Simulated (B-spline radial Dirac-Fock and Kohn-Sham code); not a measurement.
## Rf⁷⁺: non-radiative channels of the 1s vacancy

System: rutherfordium as Rf⁷⁺, [Rn] 5f11 (tabulated as the ground configuration, which this calculation does not bear out).

The run's input, task.json:

```json
{"items": [{
  "Z": 104,
  "q": 7,
  "cfg": [[1, 0, 2], [2, 0, 2], [2, 1, 6], [3, 0, 2], [3, 1, 6], [3, 2, 10], [4, 0, 2], [4, 1, 6], [4, 2, 10], [4, 3, 14], [5, 0, 2], [5, 1, 6], [5, 2, 10], [5, 3, 11], [6, 0, 2], [6, 1, 6]],
  "A": 267,
  "rrms": 5.9532,
  "do": ["binding", "quiet", "decay"],
  "holes": ["K", "L1", "L2", "L3", "M1", "M2", "M3", "M4", "M5", "N1", "N2", "N3", "N4", "N5", "N6", "N7"]
}]}
```

Run with: `python xray_run.py task.json out`

Level of theory: one-electron (LDA, Dirac) transition rates at Dirac-Fock energies; an atomic code on a B-spline grid. Kinetic energies are configuration averages from the vacuum level; the two-hole energies are estimated from single-hole states. The rates lack the Breit term, which in heavy atoms raises K-L1L1 and K-L1L2.

```tsv
transition	kinetic energy (eV)	width (meV)	share (%)
K-L1L1	94325.7	313	11.7
K-L1L2	95328.2	555	20.8
K-L2L2	96200.3	24.3	0.9
K-L1L3	102497.9	194	7.3
K-L2L3	103424.0	398	14.9
K-L3L3	110576.9	103	3.8
K-L1M1	117355.2	131	4.9
K-L1M2	117790.6	133	5.0
K-L2M1	118342.3	92.9	3.5
K-L1M3	119522.4	50.7	1.9
K-L2M3	120517.0	88.9	3.3
K-L1N1	123362.4	36.3	1.4
K-L1N2	123573.8	37.0	1.4
K-L1N3	124058.8	14.3	0.5
K-L2N1	124362.7	24.3	0.9
K-L2N3	125060.9	24.1	0.9
K-L3M1	125454.6	30.5	1.1
K-L3M2	125898.0	71.3	2.7
K-L3M3	127632.7	45.8	1.7
K-L3N2	131679.7	18.6	0.7
K-L3N3	132165.3	12.5	0.5
K-M1M1	140170.5	13.3	0.5
K-M1M2	140647.3	22.6	0.8
K-M2M3	142804.5	16.3	0.6
```

The listed channels hold 92 % of the non-radiative rate. Summed by principal shells, of 2.67 eV in all: KLL 59.5 %, KLM 26.0 %, KLN 7.1 %, KMM 2.7 %, KLO 2.0 %, KMN 1.5 %.
